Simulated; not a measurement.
Results of a calculation; reference values are marked as such.
Species: Ra51+. Configuration: [Kr] 4d1 (the NIST ground configuration).

Code: a radial shooting solver on a logarithmic mesh with Libxc functionals. Model: Dirac Kohn-Sham, PBE, spin-unpolarised, spherical densities, finite nucleus; open shells fill j = l - 1/2 first; Fermi nuclear charge, rms radius 5.7211 fm.

Energy parts (hartree):
total: -23129.5014
kinetic: 28043.6047
electron-nucleus: -55321.1549
Hartree: 4481.0247
exchange-correlation: -332.9759

Orbitals (lengths in bohr, moments of r in powers of bohr; <r^-3> diverges for s and p1/2; r(max) is where P^2 peaks):
orbital,occ.,eigenvalue (hartree),<r^-3>,<r^2>,<r^4>,r(max),small-component weight
1s1/2,2,-3917.159,-,0.0002965,2.478e-07,0.008785,1.15e-01
2s1/2,2,-799.7421,-,0.004391,0.00003421,0.05189,2.69e-02
2p1/2,2,-774.3826,-,0.003050,0.00001978,0.03742,2.70e-02
2p3/2,4,-661.2329,30140,0.004215,0.00003483,0.04584,2.32e-02
3s1/2,2,-268.8509,-,0.02770,0.001154,0.1453,9.40e-03
3p1/2,2,-257.5511,-,0.02491,0.0009790,0.1347,9.34e-03
3p3/2,4,-230.9715,7605,0.03064,0.001451,0.1511,8.29e-03
3d3/2,4,-213.1062,1347,0.02297,0.0009105,0.1164,8.13e-03
3d5/2,6,-207.5341,1065,0.02448,0.001020,0.1208,7.86e-03
4s1/2,2,-126.0575,-,0.1100,0.01684,0.3087,4.12e-03
4p1/2,2,-121.0491,-,0.1075,0.01635,0.3030,4.05e-03
4p3/2,4,-112.2890,2594,0.1248,0.02186,0.3289,3.71e-03
4d3/2,1,-104.5463,456.5,0.1161,0.01965,0.3111,3.55e-03
4d5/2,0,-102.7092,356.3,0.1208,0.02119,0.3181,3.47e-03

The highest occupied level is 4d3/2 at -2844.8 eV. For comparison, the ionisation energy in NIST's Atomic Spectra Database is 2876 eV (theoretical). In exact Kohn-Sham theory the highest level is minus the ionisation energy, but local and semilocal functionals leave it too shallow, through self-interaction and a potential that decays too fast; potentials with the right tail come closer. The electron density at the nucleus is 4.439e+06 e/bohr^3.

Beside tabulated values, note that spin-unpolarised runs miss the spin-polarisation part of the exchange energy of open shells.

Run time: the calculation behind this took 0.14 s of wall time on one thread (processor not recorded).
